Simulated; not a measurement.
The polonium ion Po20+, configuration [Kr] 4d10 4f14 5s2 5p2.

Method: scalar-relativistic Kohn-Sham, BLYP, spin-polarised, spherical densities, finite nucleus; open shells are filled with parallel spins first (spin-orbit coupling, left out, can overturn this in heavy ions); Fermi nuclear charge, rms radius 5.5628 fm; computed with a radial shooting solver on a logarithmic mesh with Libxc functionals.

Energy parts (Ry):
part                        energy
total                  -44074.7015
kinetic                 50171.1513
electron-nucleus      -108061.0343
Hartree                 14588.1251
exchange-correlation     -772.9435

Orbitals (lengths in bohr, moments of r in powers of bohr; r(90%) holds 90 % of the orbital's charge):
orbital  occ.  eigenvalue (Ry)  r(90%)      <r>
1s up       1        -6886.626  0.0285  0.01554
1s down     1        -6886.591  0.0285  0.01554
2s up       1        -1271.454   0.102  0.06538
2s down     1        -1271.436   0.102  0.06538
2p up       3        -1090.219  0.0974  0.05966
2p down     3        -1090.190  0.0974  0.05966
3s up       1        -334.1077   0.247   0.1686
3s down     1        -334.0857   0.247   0.1686
3p up       3        -282.4645   0.256   0.1709
3p down     3        -282.4396   0.256   0.1709
3d up       5        -231.3606   0.240   0.1549
3d down     5        -231.3361   0.240   0.1549
4s up       1        -102.9997   0.527   0.3686
4s down     1        -102.9565   0.527   0.3686
4p up       3        -85.98460   0.568   0.3929
4p down     3        -85.93737   0.567   0.3928
4d up       5        -66.77353   0.607   0.4095
4d down     5        -66.71758   0.606   0.4091
4f up       7        -45.65625   0.647   0.4148
4f down     7        -45.58872   0.644   0.4136
5s up       1        -43.25050    1.05   0.7487
5s down     1        -42.95280    1.05   0.7476
5p up       2        -37.57257    1.14   0.8132
5p down     0        -37.25767    1.14   0.8133
5d up       0        -30.74614    1.27   0.8976
5d down     0        -30.44325    1.28   0.9007
6s up       0        -24.13984    1.78    1.293
6s down     0        -24.07092    1.79    1.302

The highest occupied level is 5p up at -511.20 eV. The spin density at the nucleus is -30.46 e/bohr^3 (1s -10.31, 2s 2.95, 3s 4.03, 4s 0.80, 5s -27.94). The electron density at the nucleus is 3.49e+06 e/bohr^3 (large components only). Spin moment in Bohr magnetons: 2. Summed over all electrons, <r^2> = 9.408 bohr^2, which gives a Langevin (diamagnetic) susceptibility term of -7.45 x 10^-6 cm^3/mol. The density falls to 0.001 e/bohr^3 at r = 1.70 bohr.

The run behind this needed 0.29 s of wall time on one thread (processor not recorded).
